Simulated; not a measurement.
An input meant for Cu(IH)(SH) (C3H5CuN2S) (charge 0, singlet; atoms displaced at random, 0.15 Å in each coordinate).

```yaml
crystal:
  periodic: [false, false, false]
  atoms:
    - {symbol: Cu, position_ang: [-0.322743, 0.046346, -2.240242]}
    - {symbol: C, position_ang: [0.087392, -0.112128, -0.220843]}
    - {symbol: N, position_ang: [-0.201331, 1.265000, 0.858330]}
    - {symbol: C, position_ang: [-0.085586, 0.629554, 2.048419]}
    - {symbol: C, position_ang: [0.395044, -0.802942, 1.787644]}
    - {symbol: N, position_ang: [-0.914048, 1.948032, 0.385725]}
    - {symbol: H, position_ang: [-0.914048, 1.898032, 0.335725]}
    - {symbol: H, position_ang: [-0.360397, 1.389348, 2.575194]}
    - {symbol: H, position_ang: [0.808635, -1.270364, 2.807639]}
    - {symbol: H, position_ang: [0.320657, -1.643865, 0.190675]}
    - {symbol: S, position_ang: [-0.532248, 0.421162, -4.416825]}
    - {symbol: H, position_ang: [-0.210481, -0.979463, -4.469124]}
basis:
  gaussian: {orbitals: STO-3G}
hamiltonian: {xc: {name: CAM-B3LYP}}
output: {forces: true}
```

```sh
$ dft run in.yaml --threads 4 --pin off --events-out ev --progress --plain --max-ram 4787MiB
```

It prints (some lines left out):

```
Functional definition: CAM-B3LYP
670 factors; integrals over basis functions are off by at most 7.8e-4 eV
245 factors; integrals over basis functions are off by at most 4.2e-6 eV
mean field evaluation 1: about -59010.1095 eV, gradient 2.9e2 eV
mean field evaluation 2: about -59082.2506 eV, gradient 2.0e2 eV
mean field evaluation 4: about -59019.1172 eV, gradient 2.1e2 eV
mean field evaluation 8: about -59828.4903 eV, gradient 1.0e2 eV
mean field evaluation 16: about -59899.4595 eV, gradient 5.4e0 eV
mean field evaluation 32: about -59901.9900 eV, gradient 7.3e-1 eV
mean field evaluation 64: about -59900.2580 eV, gradient 2.4e1 eV
a density is far from that of the atoms, so the factors are made again for it
716 factors; integrals over basis functions are off by at most 4.3e-5 eV
246 factors; integrals over basis functions are off by at most 4.1e-6 eV
mean field evaluation 96: about -59902.0138 eV, gradient 1.1e-5 eV
mean field -59902.01376003 eV, -2201.3584026378 hartree, gradient 1.6e-6 eV, S^2 0.000000; 0 other end points of the search recorded, 0 dependent functions left out
reference -59902.01387633 eV, -2201.3584069119 hartree; 41, 41 occupied and 16, 16 virtual orbitals, 716 factors
Total energy: -59902.01387633 eV, -2201.3584069119 hartree
Atom 0 at    -0.322743     0.046346    -2.240242 Å, force     1.349707    -0.109853     4.506941 eV/Å
Atom 1 at     0.087392    -0.112128    -0.220843 Å, force    -0.234438    -0.229107    -3.357557 eV/Å
Atom 2 at    -0.201331     1.265000     0.858330 Å, force    27.843935   -27.089628    11.539436 eV/Å
Atom 3 at    -0.085586     0.629554     2.048419 Å, force     2.559838   -10.709173    -5.376527 eV/Å
Atom 4 at     0.395044    -0.802942     1.787644 Å, force    -0.623727     6.177704     2.587929 eV/Å
Atom 5 at    -0.914048     1.948032     0.385725 Å, force   -11.722208 13065.419254 13048.885555 eV/Å
Atom 6 at    -0.914048     1.898032     0.335725 Å, force   -15.558709 -13039.753855 -13067.028055 eV/Å
Atom 7 at    -0.360397     1.389348     2.575194 Å, force    -2.256401     4.664728     7.519680 eV/Å
Atom 8 at     0.808635    -1.270364     2.807639 Å, force    -0.432389    -0.638977    -3.778902 eV/Å
Atom 9 at     0.320657    -1.643865     0.190675 Å, force    -1.117038     2.931141     1.792557 eV/Å
Atom 10 at    -0.532248     0.421162    -4.416825 Å, force     0.655463    -2.456315     3.048930 eV/Å
Atom 11 at    -0.210481    -0.979463    -4.469124 Å, force    -0.464033     1.794080    -0.339986 eV/Å
Dipole moment:     0.405254    -1.014778    -0.417361 e Å
```

Problem. What is wrong with this run?

Solution. One atom was put on top of another. Self-consistency was reached. The result belongs to that input, not to the species as meant.

Run time: the run behind this (12 atoms in its input) took 12 s of wall time on 4 threads of Arm Neoverse V2. The host was shared with other jobs. The program was a development build.
